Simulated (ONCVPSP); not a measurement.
LDA (Perdew-Zunger) ONCV dataset for Lr (Z = 103), scalar-relativistic all-electron reference.

ONCVPSP 4.0.1 input, shortened (lines: element, Z, core and valence counts, functional; n l f; lmax; l rc ep ncon nbas qcut; lloc lpopt rc5 dvloc0; l nproj debl; icmod fcfact rcfact), LDA (Perdew-Zunger), scalar-relativistic:

```
  Lr 103.00   13    5        3      upf
    1    0    2.00
    2    0    2.00
    2    1    6.00
    3    0    2.00
    3    1    6.00
    3    2   10.00
    4    0    2.00
    4    1    6.00
    4    2   10.00
    4    3   14.00
    5    0    2.00
    5    1    6.00
    5    2   10.00
    5    3   14.00
    6    0    2.00
    6    1    6.00
    7    0    1.00
    7    1    2.00
    3
    0    1.85    0.00    3    7    5.90
    1    2.40    0.00    5    8    5.30
    2    2.35    0.13    4    8    3.70
    3    1.20    0.00    5   10   11.80
    4    4    0.85    0.00
    0    2    3.60
    1    2    3.60
    2    1    1.70
    3    2    0.90
    2    0.50    1.15
```

In the d channel the program set the typed energies aside and used 0.050 Ha.

- Cutoffs needed: 77 Ha and 266 Ha (the cutoffs (Ha) at which the residual kinetic energy of the hardest occupied pseudo-wave falls to 1 and 0.1 mHa per electron)
- Ghost test: ghosts flagged at negative energy: s at -218.4 eV, p at -58.5 eV, d at -13.9 eV; no localised positive-energy state flagged; a true bound ghost makes a file unfit for plane-wave use
- Largest excitation error: +27 meV (all-electron minus pseudo) for 5f13 6s2 6p6 6d1 7s2 7p1, out of 4 test configurations
- rms error of d²Exc/dni dnj: 3.59 mHa without and 1.04 mHa with the model core

The ONCVPSP run behind this needed 6.2 s on one thread (processor not recorded).
